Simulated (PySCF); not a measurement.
Series: cubes and dodecahedra that hold an electron or an anion. All species are isolated molecules in the gas phase. Each species was relaxed from one start; no search for lower structures was made at this level. Strings in code marks are SMILES.

The LUMO from two functionals at the same geometries (PBE-D3(BJ)/def2-SVP), both in PySCF: PBE-D3(BJ)/def2-SVP and B3LYP-D3(BJ)/def2-SVP. B3LYP has the VWN-RPA correlation part, as in Gaussian. 

| species | PBE-D3(BJ)/def2-SVP (eV) |
|---|---|
| perfluorocubane C8F8 `FC12C3(F)C4(F)C1(F)C1(F)C2(F)C3(F)C41F` | -2.96 |
| perfluorooctasilacubane Si8F8 `F[Si]12[Si]3(F)[Si]4(F)[Si]1(F)[Si]1(F)[Si]2(F)[Si]3(F)[Si]41F` | -4.04 |
| Si8Cl8 cube `Cl[Si]12[Si]3(Cl)[Si]4(Cl)[Si]1(Cl)[Si]1(Cl)[Si]2(Cl)[Si]3(Cl)[Si]41Cl` | -3.97 |
| Ge8F8 cube `[F][Ge]12[Ge]3([F])[Ge]4([F])[Ge]1([F])[Ge]1([F])[Ge]2([F])[Ge]3([F])[Ge]41[F]` | -4.75 |
| perfluorododecahedrane C20F20 | -4.63 |

Problem. What does B3LYP-D3(BJ)/def2-SVP give for each?

Solution. 
- perfluorocubane C8F8 `FC12C3(F)C4(F)C1(F)C1(F)C2(F)C3(F)C41F`: -2.20
- perfluorooctasilacubane Si8F8 `F[Si]12[Si]3(F)[Si]4(F)[Si]1(F)[Si]1(F)[Si]2(F)[Si]3(F)[Si]41F`: -3.48
- Si8Cl8 cube `Cl[Si]12[Si]3(Cl)[Si]4(Cl)[Si]1(Cl)[Si]1(Cl)[Si]2(Cl)[Si]3(Cl)[Si]41Cl`: -3.32
- Ge8F8 cube `[F][Ge]12[Ge]3([F])[Ge]4([F])[Ge]1([F])[Ge]1([F])[Ge]2([F])[Ge]3([F])[Ge]41[F]`: -4.29
- perfluorododecahedrane C20F20: -4.13
Over these rows, drawn at random from the members with no instability flagged (it was tested for open shells, ions and some series alone), PBE minus B3LYP-D3(BJ): mean -0.59 eV, from -0.76 eV to -0.47 eV.
